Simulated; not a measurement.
Ionisation ladder of bohrium, from Bh I to Bh XVI. Each ion is in the ground configuration listed by NIST, and IE = E(next ion) - E(this ion). All-electron calculation, scalar-relativistic Kohn-Sham, r2SCAN, spin-polarised, spherical densities, finite nucleus; open shells are filled with parallel spins first (spin-orbit coupling, left out, can overturn this in heavy ions); meta-GGA in the generalised Kohn-Sham scheme; Fermi nuclear charge, rms radius 5.97 fm (estimated from 0.836 A^(1/3) + 0.57 fm). Program: a radial shooting solver on a logarithmic mesh with Libxc functionals.

Bh I: configuration [Rn] 5f14 6d5 7s2; E (hartree) -41485.1709; IE, Delta-SCF (eV) 9.915; -e(HOMO) (eV) 5.704; HOMO 6d up; IE, NIST (eV) 7.7; kind semi-emp.; error (eV) +2.215
Bh II: configuration [Rn] 5f14 6d4 7s2; E (hartree) -41484.8065; IE, Delta-SCF (eV) 16.706; -e(HOMO) (eV) 13.776; HOMO 7s down; IE, NIST (eV) 17.5; kind semi-emp.; error (eV) -0.794
Bh III: configuration [Rn] 5f14 6d4 7s1; E (hartree) -41484.1926; IE, Delta-SCF (eV) 28.144; -e(HOMO) (eV) 23.187; HOMO 6d up; IE, NIST (eV) 26.7; kind semi-emp.; error (eV) +1.444
Bh IV: configuration [Rn] 5f14 6d4; E (hartree) -41483.1583; IE, Delta-SCF (eV) 37.750; -e(HOMO) (eV) 32.248; HOMO 6d up; IE, NIST (eV) 37.3; kind semi-emp.; error (eV) +0.450
Bh V: configuration [Rn] 5f14 6d3; E (hartree) -41481.7710; IE, Delta-SCF (eV) 49.197; -e(HOMO) (eV) 43.395; HOMO 6d up; IE, NIST (eV) 49.0; kind semi-emp.; error (eV) +0.197
Bh VI: configuration [Rn] 5f14 6d2; E (hartree) -41479.9630; IE, Delta-SCF (eV) 61.165; -e(HOMO) (eV) 55.134; HOMO 6d up; IE, NIST (eV) 62.1; kind semi-emp.; error (eV) -0.935
Bh VII: configuration [Rn] 5f14 6d1; E (hartree) -41477.7153; IE, Delta-SCF (eV) 73.478; -e(HOMO) (eV) 67.323; HOMO 6d up; IE, NIST (eV) 74.9; kind semi-emp.; error (eV) -1.422
Bh VIII: configuration [Rn] 5f14; E (hartree) -41475.0150; IE, Delta-SCF (eV) 134.74; -e(HOMO) (eV) 123.48; HOMO 5f; IE, NIST (eV) 134; kind theory; error (eV) +0.7
Bh IX: configuration [Rn] 5f13; E (hartree) -41470.0633; IE, Delta-SCF (eV) 157.75; -e(HOMO) (eV) 146.09; HOMO 5f down; IE, NIST (eV) 148; kind theory; error (eV) +9.7
Bh X: configuration [Rn] 5f12; E (hartree) -41464.2662; IE, Delta-SCF (eV) 181.53; -e(HOMO) (eV) 166.71; HOMO 6p down; IE, NIST (eV) 178; kind theory; error (eV) +3.5
Bh XI: configuration [Rn] 5f11; E (hartree) -41457.5951; IE, Delta-SCF (eV) 206.03; -e(HOMO) (eV) 186.78; HOMO 6p down; IE, NIST (eV) 198; kind theory; error (eV) +8.0
Bh XII: configuration [Rn] 5f10; E (hartree) -41450.0236; IE, Delta-SCF (eV) 231.20; -e(HOMO) (eV) 207.39; HOMO 6p down; IE, NIST (eV) 228; kind theory; error (eV) +3.2
Bh XIII: configuration [Rn] 5f9; E (hartree) -41441.5270; IE, Delta-SCF (eV) 257.01; -e(HOMO) (eV) 228.51; HOMO 6p down; IE, NIST (eV) 255; kind theory; error (eV) +2.0
Bh XIV: configuration [Rn] 5f8; E (hartree) -41432.0820; IE, Delta-SCF (eV) 283.41; -e(HOMO) (eV) 250.12; HOMO 6p down; IE, NIST (eV) 281; kind theory; error (eV) +2.4
Bh XV: configuration [Rn] 5f7; E (hartree) -41421.6668; IE, Delta-SCF (eV) 320.04; -e(HOMO) (eV) 272.20; HOMO 6p down; IE, NIST (eV) 318; kind theory; error (eV) +2.0
Bh XVI: configuration [Rn] 5f6; E (hartree) -41409.9055; IE, Delta-SCF (eV) 348.28; -e(HOMO) (eV) 295.38; HOMO 6p down; IE, NIST (eV) 337; kind theory; error (eV) +11.3

Reference values: NIST Atomic Spectra Database (exp. = measured, semi-emp. = semi-empirical, theory = theoretical value adopted there). The ionisation energy per charge of the ion left behind rises most, in proportion, at Bh VIII ([Rn] 5f14), from 10.497 to 16.843 eV. Against the entries that are not theoretical the mean signed error is +4.0 % and the largest +28.8 %. Open shells are spherical and high-spin; term and fine-structure splittings are not resolved. Spin-orbit splitting is averaged out at the scalar-relativistic level.

Run times: 17 timed runs behind this took 0.25 to 3 s of wall time each (median 0.29 s), on one thread (processor not recorded).
